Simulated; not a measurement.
Isolated molecules relaxed with PBE0-D4/def2-TZVP; ΔE leaves out vibrations. CCSD(T)/CBS adds triple-zeta CCSD(T) − MP2 to the extrapolated MP2 energy (def2 sets, frozen cores). This one scheme is used for every species. DFT in def2-TZVPP. HSE06 is defined as in plane-wave codes. For Ga outer-core shells are correlated without core-valence functions, which leaves a few kJ/mol of doubt a bond. Scalar relativity is left out up to krypton. One conformer a species, not always the lowest.

`[CH3][Ga]([SH])[SH]` + CH₃OH → `C[O][Ga]([CH3])[SH]` + H₂S  (ligand exchange at a Ga–S bond)

```
             level  ΔE (kcal/mol)  difference from CCSD(T)/CBS
            PBE-D4            9.6                          0.9
          HSE06-D4           10.6                          1.9
           ωB97M-V            8.7                          0.0
              PBE0           10.6                          1.9
           r2SCANh            9.3                          0.6
           r2SCAN0            9.9                          1.2
             HSE06           10.7                          2.0
       HF/def2-SVP            7.8                         -0.9
     CCSD/def2-SVP            5.6                         -3.1
SCS-MP2/def2-TZVPP            7.5                         -1.2
       CCSD(T)/CBS            8.7                            0
```

Largest T1 diagnostic among the species: 0.013.

At CCSD(T), def2-SVP lies −3.3 kcal/mol from the extrapolated value and def2-TZVPP −1.1 kcal/mol. From PBE to PBE0 (25 % exact exchange), in def2-TZVPP and without D4, ΔE moves by +0.9 kcal/mol.

CCSD(T)/CBS has its own doubt, a few kJ/mol and more with outer-core shells, so smaller differences from it don't rank the levels.

Wall times of runs on species here (3 to 12 atoms): PBE-D4/def2-TZVPP single point (4 runs), 0.2 to 16 s each on 2 to 4 threads, plus one NVIDIA H100 GPU for one of the runs; PBE0-D4/def2-TZVP vibrational analysis (4 runs), 2.9 s to 3.4 min each on 2 to 4 threads, plus one NVIDIA H100 GPU for one of the runs. The processor was Intel Xeon Platinum 8175M (where recorded). Some hosts and some GPUs were shared with other jobs. The program was a development build.
